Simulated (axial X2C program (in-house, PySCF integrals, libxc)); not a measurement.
**Spin–orbit effects down a group: molecules with As (ions), PBE0**

All values come from calculations with an in-house all-electron X2C program for linear molecules (integrals from PySCF), spin-free (one-electron X2C) or two-component (2c: spin–orbit coupling with atomic mean-field Coulomb and Gaunt terms, which also bring small scalar terms), in Dyall basis sets with cores contracted in-house; open shells are unrestricted.

Basis sets: As dyall-cv3z, At dyall-cv3z, Br dyall-cv3z, F dyall-av3z.

| molecule | spin-free state | Re (Å) | ωe (cm⁻¹) | De (eV) | 2c state | Re 2c (Å) | ωe 2c (cm⁻¹) | De 2c (eV) |
| --- | --- | --- | --- | --- | --- | --- | --- | --- |
| AsF⁺ | M_S = 1/2, Λ = 1 | 1.658 | 833.8 | 4.61 | Ω = 1/2 | 1.659 | 832.6 | n/a |
| AsBr⁺ | M_S = 1/2, Λ = 1 | 2.176 | 387.6 | 3.86 | Ω = 1/2 | 2.178 | 386.0 | n/a |
| AsAt⁺ | M_S = 1/2, Λ = 1 | 2.456 | 278.0 | 3.71 | Ω = 1/2 | 2.505 | 240.8 | n/a |

Question: Work out the shifts from the spin-free to the two-component result.

Answer: 

```json
{"molecule": "AsF⁺", "2c state": "Ω = 1/2", "ΔRe (Å)": "0.001", "Δωe (cm⁻¹)": "-1.2", "ΔDe (eV)": "n/a"}
{"molecule": "AsBr⁺", "2c state": "Ω = 1/2", "ΔRe (Å)": "0.002", "Δωe (cm⁻¹)": "-1.6", "ΔDe (eV)": "n/a"}
{"molecule": "AsAt⁺", "2c state": "Ω = 1/2", "ΔRe (Å)": "0.049", "Δωe (cm⁻¹)": "-37.2", "ΔDe (eV)": "n/a"}
```

Shifts of one unit in the last digit are rounding.

Fragments in 2c: As+ + F, Br + As+, At+ + As. Each entry is the lowest single determinant of a limited PBE0 search at one distance. De goes to single-determinant-based atoms at the same level (for ions the charge split of lowest energy) and is withheld (n/a) where an atom does not fit its ground term or J level. Main or longest-lived isotopes. One determinant is a doubtful description, or other states lie close, for AsBr⁺, AsAt⁺; these need not be ground states, and all values refer to the states named. The functionals have no current term, which raises determinants with orbital currents.

Timing: 6 timed runs behind this (inputs of 2 atoms) took 4 to 10 s of wall time each (median 7.5 s), on one thread of Intel Xeon 6975P-C (Granite Rapids) or Intel Xeon at 2.3 GHz. The hosts were shared with other jobs.
